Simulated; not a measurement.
Reactions of GaH₅OSeSi (`[OH][GaH][SiH2][SeH]`).

Isolated molecules relaxed with PBE0-D4/def2-TZVP; ΔE leaves out vibrations. CCSD(T)/CBS adds triple-zeta CCSD(T) − MP2 to the extrapolated MP2 energy (def2 sets, frozen cores). This one scheme is used for every species, atoms too. For atomizations the MP2-based limit and the directly extrapolated one differ by several kJ/mol either way, and by 10 to 25 for some Ge, Se and Sn compounds, so smaller differences from it don't rank the levels. DFT in def2-TZVPP. B3LYP here is the variant with VWN-RPA as its local correlation; programs differ in this. No spin–orbit coupling; open shells (•) take unrestricted orbitals. Spin–orbit coupling would lower the free atoms: a little for O, Si; clearly for Ga, Se. For Ga, Se outer-core shells are correlated without core-valence functions, so the limit isn't a true one: a few kJ/mol of doubt a bond, and 10 to 20 or more in all where bonds break to atoms. Scalar relativity is left out up to krypton. One conformer a species, not always the lowest.

```tsv
reaction	B3LYP-D4 (kJ/mol)	HF/CBS(def2) (kJ/mol)	r2SCAN-D4 (kJ/mol)	PBE-D4 (kJ/mol)
`[OH][GaH][SiH2][SeH]` + HCl → `[OH][GaH][Cl]` + `[SiH3][SeH]`	-104	-138	-108	-91
`[OH][GaH][SiH2][SeH]` → Ga• + 5 H• + O• + Se• + Si•	2541	1797	2579	2572
`[OH][GaH][SiH2][SeH]` + H₂O → `O[SiH2][SeH]` + `[OH][GaH2]`	-72	-100	-74	-56
`[OH][GaH][SiH2][SeH]` → `[OH][GaH][SeH]` + `[SiH2]`	205	175	229	223
`[OH][GaH][SiH2][SeH]` + `N[SiH3]` → `[SiH3]N[SiH2][SeH]` + `[OH][GaH2]`	-44	-59	-42	-29
`[OH][GaH][SiH2][SeH]` + `OCC=S` → `[OH][GaH][CH]=S` + `OC[SiH2][SeH]`	48	30	58	64
`[OH][GaH][SiH2][SeH]` + CH₃OH → `CO[SiH2][SeH]` + `[OH][GaH2]`	-71	-95	-70	-52
`[OH][GaH][SiH2][SeH]` + H₂Se → `[OH][GaH][SeH]` + `[SiH3][SeH]`	-84	-105	-87	-75
`[OH][GaH][SiH2][SeH]` + H–F → `[OH][GaH][F]` + `[SiH3][SeH]`	-69	-104	-72	-54
`[OH][GaH][SiH2][SeH]` + H–F → `[OH][GaH][SiH2]F` + H₂Se	-59	-80	-56	-44
```

(1) Give the CCSD(T)/CBS values in the same order. (An estimate is asked.)

Largest T1 diagnostic: 0.016, for `[OH][GaH][CH]=S`.

Answers

(1) The calculation gave: -106, 2589, -70, 208, -46, 37, -71, -88, -65, -50 kJ/mol.

Wall-clock times of runs on species here (2 to 11 atoms): PBE-D4/def2-TZVPP single point (20 runs), 0.2 to 3.4 s each; PBE0-D4/def2-TZVPP single point (20 runs), 0.15 to 4 s each; B3LYP-D4/def2-TZVPP single point (20 runs), 0.25 to 6.5 s each; PBE0-D4/def2-TZVP relaxation (20 runs), 0.65 s to 1.9 min each; CCSD(T)/def2-TZVPP single point (20 runs), 0.25 s to 3.5 min each; PBE0-D4/def2-TZVP vibrational analysis (19 runs), 0.8 s to 4.2 min each. They ran on 2 to 4 threads of various AMD EPYC, Arm Neoverse and Intel Xeon processors (where recorded). Some hosts were shared, and the program was a development build.
